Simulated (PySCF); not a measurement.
Species: C6H3FO2S.
Structure used (PBE0-D3(BJ)/def2-SVP), in Å, numbered top down from 1:
```xyz
13
C6H3FO2S angstrom
C      3.188    0.142    0.185
C      1.979    0.211    0.104
C      0.582    0.220    0.017
C     -0.301    1.226   -0.144
F      0.017    2.494   -0.257
C     -1.714    0.844   -0.198
C     -1.921   -0.471   -0.076
S     -0.366   -1.323    0.115
O     -0.271   -1.884    1.453
O     -0.101   -2.139   -1.057
H      4.260    0.097    0.254
H     -2.492    1.599   -0.327
H     -2.854   -1.035   -0.080
```

Level of theory: PBE0-D3(BJ)/def2-SVP geometry optimisation, gas phase (PySCF).

Take the most abundant isotopes and a rigid rotor. 

Q: What are A, B and C (MHz)?

A: Ia = 330.22, Ib = 399.28, Ic = 627.23 u·Å²; 505379 MHz·u·Å²/I gives A = 1530, B = 1266, C = 805.7 MHz.

Q: Classify the top.

A: An asymmetric top: κ = (2 × 1266 − 1530 − 805.7)/(1530 − 805.7) = 0.27.

Q: What does the inertial defect say?

A: Not planar: Δ = Ic − Ia − Ib = -102.27 u·Å². For a rigid frame Δ = −2 Σ m c², so Σ m c² = 51.14 u·Å² lies off the ab plane: 0.00 from hydrogen and 51.14 from heavier atoms. The atom farthest from that plane is 1.26 Å away.

Q: List the rotational levels J(Ka,Kc) to J = 4 (cm⁻¹).

A: Above 0(0,0):
J = 1: 1(0,1) 0.0691, 1(1,1) 0.0779, 1(1,0) 0.0933
J = 2: 2(0,2) 0.1979, 2(1,2) 0.2008, 2(1,1) 0.2468, 2(2,1) 0.2733, 2(2,0) 0.2827
J = 3: 3(0,3) 0.3796, 3(1,3) 0.3802, 3(1,2) 0.4678, 3(2,2) 0.4806, 3(2,1) 0.5156, 3(3,1) 0.5679, 3(3,0) 0.5724
J = 4: 4(0,4) 0.6142, 4(1,4) 0.6143, 4(1,3) 0.7450, 4(2,3) 0.7490, 4(2,2) 0.8240, 4(3,2) 0.8559, 4(3,1) 0.8787, 4(4,1) 0.9630, 4(4,0) 0.9647
The levels of one J sum to (2J + 1)J(J + 1)(A + B + C)/3.

Q: Which types of transition are allowed, and where do some lines up to J = 3 fall?

A: The dipole components are |μa| = 2.05 D, |μb| = 2.81 D, |μc| = 0.00 D; the mirror of this Cs structure is the ab plane, so μc vanishes by symmetry (the 0.01 D computed is a residue) and there are no c-type lines. Intensities carry the squares of the components, which stand as 0.53 : 1.00 (a : b). Some lines, for components of 0.1 D or more:

```
type  branch         J(Ka,Kc)   MHz  lower level (cm⁻¹)
   b       Q  1(1,0) ← 1(0,1)   725               0.069
   b       Q  2(2,0) ← 2(1,1)  1075               0.247
   b       Q  3(2,1) ← 3(1,2)  1430               0.468
   a       R  1(0,1) ← 0(0,0)  2071               0.000
   b       R  1(1,1) ← 0(0,0)  2336               0.000
   b       Q  3(3,1) ← 3(2,2)  2618               0.481
   a       Q  3(1,2) ← 3(1,3)  2627               0.380
   b       Q  3(1,2) ← 3(0,3)  2645               0.380
   a       R  2(0,2) ← 1(0,1)  3862               0.069
   b       R  2(1,2) ← 1(0,1)  3948               0.069
   a       R  2(1,1) ← 1(1,0)  4603               0.093
   b       R  3(0,3) ← 2(1,2)  5361               0.201
   a       R  3(0,3) ← 2(0,2)  5447               0.198
   b       R  3(1,3) ← 2(0,2)  5465               0.198
   a       R  3(1,2) ← 2(1,1)  6626               0.247
   b       R  3(2,2) ← 2(1,1)  7009               0.247
   b       R  3(3,1) ← 2(2,0)  8552               0.283
   b       R  3(3,0) ← 2(2,1)  8966               0.273
   b       R  3(2,1) ← 2(1,2)  9437               0.201
```

No frequency check. No vibrational averaging or centrifugal distortion is included, and the geometry carries the error of its method.

The run took 3.9 min of wall time on an Arm Neoverse N1 with one thread, shared host with 64 logical CPUs at a one-minute load of 61, and the process peaked at 0.64 GiB of memory. That covers the optimisation of the geometry.
